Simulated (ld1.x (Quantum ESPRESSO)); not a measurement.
How hard is this erbium (Er) ultrasoft potential?

ld1.x (Quantum ESPRESSO) 7.5 input, shortened:

```
&input
   title='Er', zed=68., rel=1, dft='PBE', iswitch=3,
   config='[Xe] 4f12 5d0 6s0.5 6p0'
 /
 &inputp
   pseudotype=3, tm=.true., lloc=-1, rcloc=2.80,
   nlcc=.true.,
   which_augfun='PSQ', rmatch_augfun_nc=.true.
 /
8
5S  1  0   2.00   0.00  1.85  2.55  0.0
6S  2  0   0.50   0.00  1.85  2.55  0.0
5P  2  1   6.00   0.00  1.95  2.45  0.0
6P  3  1   0.00   0.00  1.95  2.45  0.0
5D  3  2   0.00   0.00  2.45  3.25  0.0
5D  3  2   0.00  -0.43  2.45  3.25  0.0
4F  4  3  12.00   0.00  1.15  1.35  0.0
4F  4  3   0.00   0.55  1.15  1.35  0.0
 &test
   configts(1)='4f12 5s2 5p6 5d0 6s0.5 6p0'
 /
```

The pseudo-atom Hamiltonian at the reference potential is diagonalised in spherical Bessel functions j_l(qr) that vanish at 20 bohr, with q² up to the cutoff. All-electron valence levels (Ry): 5s -4.5782, 6s -0.8772, 5p -2.7029, 6p -0.5823, 5d -0.7326, 4f -0.9886.

Task: How do the lowest levels (Ry) of each channel move with the cutoff, and are there ghosts?

Result:

```csv
cutoff (Ry),s #1,s #2,s #3,p #1,p #2,d #1,f #1,Σ f·Δε (mRy)
8,-4.5766,-0.8136,-0.3115,-2.6782,-0.5372,-0.7310,-0.1838,9841.2
12,-4.5778,-0.8656,-0.3289,-2.7012,-0.5522,-0.7325,-0.1846,9665.1
21,-4.5782,-0.8769,-0.3333,-2.7028,-0.5812,-0.7326,-0.1907,9576.5
30,-4.5782,-0.8772,-0.3334,-2.7029,-0.5820,-0.7326,-0.4888,5997.6
40,-4.5782,-0.8772,-0.3334,-2.7029,-0.5822,-0.7326,-0.7932,2344.9
50,-4.5782,-0.8772,-0.3334,-2.7029,-0.5823,-0.7326,-0.9300,703.0
70,-4.5782,-0.8772,-0.3334,-2.7029,-0.5823,-0.7326,-0.9854,39.0
90,-4.5782,-0.8772,-0.3334,-2.7029,-0.5823,-0.7326,-0.9873,15.2
110,-4.5782,-0.8772,-0.3334,-2.7029,-0.5823,-0.7326,-0.9883,4.0
160,-4.5782,-0.8772,-0.3334,-2.7029,-0.5823,-0.7326,-0.9885,0.8
200,-4.5782,-0.8772,-0.3334,-2.7029,-0.5823,-0.7326,-0.9886,0.4
400,-4.5782,-0.8772,-0.3334,-2.7029,-0.5823,-0.7326,-0.9886,0.0
```

Result: no extra level below or beside the all-electron valence levels (s, p, d, f tested); 10 mRy is reached at 100 Ry and 1 mRy at 160 Ry.

Test run stopped at test 4 of 7 (negative rho).

Run time: the run behind this took 1.9 s of wall time on one thread (processor not recorded).
